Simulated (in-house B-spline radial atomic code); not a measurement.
Successive ionisation energies of hassium; each step leads to the configuration of the next row (after the last: bare). Dirac energy differences include first-order Breit, QED and recoil terms. NIST's values go from ground level to ground level; the uncertainty of those that are theory runs from under 0.1 % in few-electron ions to several per cent in heavy many-electron ones. Computed with an all-electron radial atomic-structure program (B-spline basis): Dirac-Hartree-Fock, jj configuration that fills j = l - 1/2 first, finite nuclei.

For ions that NIST doesn't list, the configuration is carried over from the isoelectronic series.

A number in brackets counts the electrons of a j subshell.

| ion | configuration | ionisation energy (eV) | tabulated value (eV) | tabulated kind | computed minus tabulated (eV) | highest orbital | largest mean radius (bohr) |
| --- | --- | --- | --- | --- | --- | --- | --- |
| Hs91+ | [Ne] 3s2 3p1/2(2) 3p3/2(3) | 14418.0 | 14400 | tabulated theory | 18 | 3p3/2 | 0.11891 |
| Hs92+ | [Ne] 3s2 3p1/2(2) 3p3/2(2) | ? | ? | tabulated theory | ? | ? | ? |
| Hs93+ | [Ne] 3s2 3p1/2(2) 3p3/2(1) | 14816.1 | 14800 | tabulated theory | 16 | 3p3/2 | 0.11811 |
| Hs94+ | [Ne] 3s2 3p1/2(2) | 17460.6 | 17500 | tabulated theory | -39 | 3p1/2 | 0.10751 |
| Hs95+ | [Ne] 3s2 3p1/2(1) | ? | ? | tabulated theory | ? | ? | ? |
| Hs96+ | [Ne] 3s2 | 18204.1 | 18200 | tabulated theory | 4 | 3s1/2 | 0.10689 |
| Hs97+ | [Ne] 3s1 | 18434.0 | 18400 | tabulated theory | 34 | 3s1/2 | 0.10656 |
| Hs98+ | [He] 2s2 2p6 | 35933.7 | 35900 | tabulated theory | 34 | 2p3/2 | 0.045629 |
| Hs99+ | [He] 2s2 2p1/2(2) 2p3/2(3) | 36466.4 | 36400 | tabulated theory | 66 | 2p3/2 | 0.045431 |
| Hs100+ | [He] 2s2 2p1/2(2) 2p3/2(2) | 37002.7 | 37000 | tabulated theory | 3 | 2p3/2 | 0.045235 |
| Hs101+ | [He] 2s2 2p1/2(2) 2p3/2(1) | 37542.9 | 37500 | tabulated theory | 43 | 2p3/2 | 0.045041 |
| Hs102+ | [He] 2s2 2p1/2(2) | ? | ? | tabulated theory | ? | ? | ? |
| Hs103+ | [He] 2s2 2p1/2(1) | 48105.4 | 48100 | tabulated theory | 5 | 2p1/2 | 0.04201 |
| Hs104+ | [He] 2s2 | 49037.7 | 49000 | tabulated theory | 38 | 2s1/2 | 0.041837 |
| Hs105+ | [He] 2s1 | 49650.5 | - | - | - | 2s1/2 | 0.041687 |
| Hs106+ | 1s2 | 191786.9 | 191784 | tabulated theory | 3 | 1s1/2 | 0.010462 |
| Hs107+ | 1s1 | 194908.5 | 194911 | tabulated theory | -2 | 1s1/2 | 0.010407 |

Question: Fill in the row of Hs92+.

Answer: ionisation energy (eV): 14616.5; tabulated value (eV): 14600; computed minus tabulated (eV): 17; highest orbital: 3p3/2; largest mean radius (bohr): 0.11851.

Question: Fill in the row of Hs95+.

Answer: ionisation energy (eV): 17710.3; tabulated value (eV): 17700; computed minus tabulated (eV): 10; highest orbital: 3p1/2; largest mean radius (bohr): 0.1072.

Question: Fill in the row of Hs102+.

Answer: ionisation energy (eV): 47306.0; tabulated value (eV): 47300; computed minus tabulated (eV): 6; highest orbital: 2p1/2; largest mean radius (bohr): 0.042183.

Question: Where is the largest jump?

Answer: From Hs105+ to Hs106+, by a factor of 3.86 (49650 to 191790 eV); the highest orbital goes from 2s1/2 to 1s1/2.

Time and hardware: 17 timed runs behind this took 0.09 to 0.57 s of wall time each (median 0.19 s), on one thread (processor not recorded).
